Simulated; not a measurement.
Values are calculated unless marked as measured or tabulated.
Coulomb parameter of the 6d shell of the dubnium ion Db+ in the model configuration [Rn] 5f14 6d3 7s1, as a second difference U = [E(n + 1) + E(n - 1) - 2 E(n)] / (1)^2 with all orbitals relaxed. "Bare": the charge of the atom changes with n. "Screened": the 7s shell takes up the change at fixed total charge, which measures U(6d,6d) + U(7s,7s) - 2 U(6d,7s). Code: a radial shooting solver on a logarithmic mesh with Libxc functionals. Model: scalar-relativistic Kohn-Sham, SCAN, spin-unpolarised, spherical densities, finite nucleus; meta-GGA in the generalised Kohn-Sham scheme; Fermi nuclear charge, rms radius 5.96 fm (estimated from 0.836 A^(1/3) + 0.57 fm). Estimate both.

Answer. U(bare) = 8.259 eV, U(screened by 7s) = 0.072 eV, against the Slater integral F0(6d,6d) = 10.710 eV with frozen orbitals.

Cost: 5 timed runs behind this took 0.17 to 0.19 s of wall time each (median 0.18 s), on one thread (processor not recorded).
